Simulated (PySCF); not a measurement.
Isomers of C3H6SeSi, mass 149.940 u with the commonest isotopes. Computed with PBE0-D3(BJ)/def2-SVP geometry optimisation, gas phase in PySCF. One conformer each, none proved a minimum here; rigid rotors.

**Question.** Order these by rotational constant C, largest first.
A. `[CH2:1]=[C:2]1[CH2:3][SiH2:4][Se:5]1` with C1–C2–C3–Si4 -170°, C2–C3–Si4–Se5 -7°, C3–Si4–Se5–C2 6°, C1–C2–Se5–Si4 171°
B. `[CH:1]#[C:2][SiH2:3][CH2:4][SeH:5]` with C2–Si3–C4–Se5 58°, Si3–C4–Se5–H -49°
C. `[CH:1]#[C:2][SiH2:3][Se:4][CH3:5]` with C2–Si3–Se4–C5 -56°

**Answer.** A (1530 MHz), C (1202 MHz), B (1012 MHz).

**Question.** Order these by radius of gyration √(Σ m r²/M), smallest first.
A. `[CH:1]#[C:2][SiH2:3][Se:4][CH3:5]` with C2–Si3–Se4–C5 -56°
B. `[CH2:1]=[C:2]1[CH2:3][SiH2:4][Se:5]1` with C1–C2–C3–Si4 -170°, C2–C3–Si4–Se5 -7°, C3–Si4–Se5–C2 6°, C1–C2–Se5–Si4 171°
C. `[CH:1]#[C:2][SiH2:3][CH2:4][SeH:5]` with C2–Si3–C4–Se5 58°, Si3–C4–Se5–H -49°

**Answer.** B (1.496 Å), A (1.723 Å), C (1.849 Å).

**Question.** Order these by rotational constant B, smallest first.
A. `[CH:1]#[C:2][SiH2:3][Se:4][CH3:5]` with C2–Si3–Se4–C5 -56°
B. `[CH2:1]=[C:2]1[CH2:3][SiH2:4][Se:5]1` with C1–C2–C3–Si4 -170°, C2–C3–Si4–Se5 -7°, C3–Si4–Se5–C2 6°, C1–C2–Se5–Si4 171°
C. `[CH:1]#[C:2][SiH2:3][CH2:4][SeH:5]` with C2–Si3–C4–Se5 58°, Si3–C4–Se5–H -49°

**Answer.** C (1262 MHz), A (1423 MHz), B (2835 MHz).

```tsv
SMILES	point group	Ia (u·Å²)	Ib (u·Å²)	Ic (u·Å²)	κ	μa (D)	μb (D)	μc (D)
C#C[SiH2]C[SeH]	C1	124.75	400.46	499.56	-0.84	0.80	0.06	0.69
C#C[SiH2][Se]C	C1	114.07	355.22	420.61	-0.86	0.83	1.35	0.53
C=C1C[SiH2][Se]1	C1	162.49	178.27	330.24	0.65	0.47	1.63	0.07
```

Time and hardware: 3 timed runs behind this (PBE0-D3(BJ)/def2-SVP geometry optimisation; inputs of 11 atoms) needed 28 to 65 s of wall time each, on one thread of various Arm Neoverse and Intel Xeon processors. The hosts were shared with other jobs.
